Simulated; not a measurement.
All-electron atom: the erbium ion Er20+ in [Ar] 3d10 4s2 4p5.5 4d10 4f2 5s0.5 (fractional occupations, a model configuration). All-electron calculation, scalar-relativistic Kohn-Sham, PBE, spin-polarised, spherical densities, finite nucleus; open shells are filled with parallel spins first (spin-orbit coupling, left out, can overturn this in heavy ions); Fermi nuclear charge, rms radius 5.2516 fm. Program: a radial shooting solver on a logarithmic mesh with Libxc functionals.

Local quantities along the radius. ELF = 1/(1 + alpha^2) is the electron localisation function; alpha = (tau - tau_W)/tau_unif compares the Pauli kinetic energy density with that of the uniform gas (summed over spins); r v_xc is r times the local exchange-correlation potential of spin up (hartree bohr). tau is taken from the large components.

r (bohr)    ELF    alpha   r v_xc
0.001845  0.999  0.02688  -0.1657
0.002097  0.999  0.02818  -0.1783
0.002403  0.999  0.02991  -0.1934
0.002731  0.999  0.03196  -0.2091
0.003129  0.999  0.03469  -0.2275
0.003556  0.999  0.03794  -0.2463
0.004042  0.998  0.04203  -0.2667
0.00463   0.998  0.04763  -0.2898
0.005263  0.997  0.05448  -0.3128
0.006029  0.996  0.06410  -0.3383
0.006853  0.994  0.07626  -0.3630
0.007788  0.991  0.09273  -0.3880
0.008923  0.986   0.1172  -0.4141
0.01014   0.978   0.1500  -0.4379
0.01162   0.961   0.2007  -0.4613
0.01321   0.932   0.2711  -0.4809
0.01501   0.877   0.3745  -0.4978
0.0172    0.777   0.5357  -0.5124
0.01954   0.642   0.7471  -0.5233
0.02239   0.487    1.026  -0.5326
0.02545   0.378    1.282  -0.5410
0.02916   0.329    1.430  -0.5560
0.03314   0.347    1.373  -0.5870
0.03766   0.424    1.166  -0.6401
0.04315   0.547   0.9107  -0.7114
0.04904   0.656   0.7245  -0.7787
0.05618   0.726   0.6136  -0.8391
0.06386   0.740   0.5926  -0.8798
0.07258   0.697   0.6593  -0.9017
0.08315   0.583   0.8459  -0.9056
0.0945    0.444    1.118  -0.8984
0.1083    0.353    1.353  -0.9004
0.1231    0.371    1.301  -0.9467
0.141     0.493    1.013   -1.048
0.1602    0.636   0.7572   -1.147
0.1821    0.725   0.6162   -1.211
0.2086    0.733   0.6030   -1.222
0.2371    0.631   0.7639   -1.174
0.2717    0.389    1.252   -1.083
0.3088    0.230    1.830   -1.004
0.3509    0.270    1.644   -1.071
0.4021    0.507   0.9852   -1.236
0.457     0.700   0.6546   -1.345
0.5236    0.764   0.5562   -1.380
0.595     0.737   0.5973   -1.323
0.6763    0.635   0.7589   -1.195
0.7748    0.440    1.127   -1.012
0.8806    0.244    1.758  -0.8380
1.009     0.119    2.723  -0.6880
1.147     0.072    3.595  -0.5874
1.314     0.053    4.236  -0.5264
1.493     0.039    4.950  -0.4599
1.697     0.022    6.620  -0.3410
1.944     0.007    11.56  -0.2041
2.21      0.001    26.22  -0.1071

On this mesh the ELF has minima near r = 0.029, 0.11, 0.31 bohr, which separate the shells, and maxima near 0.064 (0.74), 0.21 (0.73), 0.52 (0.76).

Cost: the calculation behind this took 0.28 s of wall time on one thread (processor not recorded).
